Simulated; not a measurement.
# Isomers

Structures of C2H6B2, singlet, relaxed at PBE0-D4/def2-TZVP (vibrations not checked; lower isomers may exist, and structures with a doubtful reference or unclear bonds are left out). Computed with an electronic-structure code (basis: def2-TZVPP); correlated methods freeze the cores. B3LYP uses VWN-RPA correlation.

Task: Rank them by CCSD(T) energy, lowest first, and give each one's height above the lowest. Links in brackets join atoms within 1.22 times the sum of their covalent radii (1.1 for two metals). (Judge from chemistry; the value comes from the calculation.)
A.
C₂H₆B₂ ([BH2][B][CH][CH3])
```
10
angstrom
B -0.6284 2.0635 -1.0200
B -0.2194 0.5797 -0.5952
C 0.1371 -0.7321 -0.2608
C 0.4589 -1.3142 1.0760
H -0.8505 2.3391 -2.1637
H -0.7239 2.9387 -0.2085
H 0.1860 -1.4276 -1.1024
H -0.2232 -2.1367 1.3151
H 0.3931 -0.5770 1.8765
H 1.4704 -1.7334 1.0829
```
B.
C₂H₆B₂ ([CH2][B]12[H][BH2]1[CH]2)
```
10
angstrom
B 0.3908 -1.1651 0.8262
B -0.1090 0.3474 -0.1656
C 0.1273 -1.0004 -0.6706
C -0.4717 1.6832 -0.5837
H -0.6769 1.8917 -1.6298
H -0.5639 2.5421 0.0736
H 0.1275 -1.5835 -1.5768
H -0.4339 -1.7498 1.4881
H 0.1255 0.1752 1.1370
H 1.5337 -1.2948 1.1960
```
C.
C₂H₆B₂ ([BH2][BH][CH][CH2])
```
10
angstrom
B -0.0280 1.7822 0.0115
B -0.1245 0.3819 0.8639
C -0.0336 -1.0813 0.3791
C 0.1448 -1.3995 -0.9081
H -1.0022 2.3384 -0.4181
H 1.0086 2.3708 -0.1361
H -0.2926 0.5726 2.0478
H -0.1154 -1.9044 1.0872
H 0.2080 -2.4280 -1.2543
H 0.2349 -0.6328 -1.6729
```
D.
C₂H₆B₂ ([CH2][CH][B]12[H][BH]1[H]2)
```
10
angstrom
B -0.4628 1.6312 0.6986
B -0.4061 0.1868 0.4488
C -0.2342 -1.3147 0.2312
C 0.2598 -1.8835 -0.8681
H -0.4299 2.7906 0.8908
H 0.3426 1.1076 -0.2289
H 0.1515 0.8137 1.5425
H -0.5835 -1.9693 1.0282
H 0.3145 -2.9614 -0.9770
H 0.6216 -1.2954 -1.7056
```

Result: The calculation gives: C (0.000 eV), D (0.108 eV), A (0.193 eV), B (1.171 eV). Heights count from the lowest.

Task: Do PBE-D4, r2SCAN-D4, PBE0-D4, B3LYP-D4, wB97M-V, HF, MP2 give the same order? (Judge from chemistry; the calculation decides.)

Result: By the calculation: Lowest first: PBE-D4 D < A < C < B; r2SCAN-D4 D < C < A < B; PBE0-D4 D < C < A < B; B3LYP-D4 C < A < D < B; HF C < A < D < B. The others agree with CCSD(T).

The T1 diagnostic stays at or below 0.026. The T1 diagnostic is large here, which may signal multireference character or strong orbital relaxation, so CCSD(T) is less sure. The restricted Hartree–Fock reference is unstable towards an unrestricted one at one or more of these structures. A large double-excitation amplitude points to some diradical character; no triplet was computed.

For scale, one of the runs: CCSD(T)/def2-TZVPP, 208 basis functions, launched by `dft run in.yaml --threads 2 --pin off --events-out ev --progress --plain --max-ram 4352MiB`. The run took 76 s on 2 CPU threads of an Arm Neoverse V2 (shared host), with 2.9 GiB of host memory at its peak.
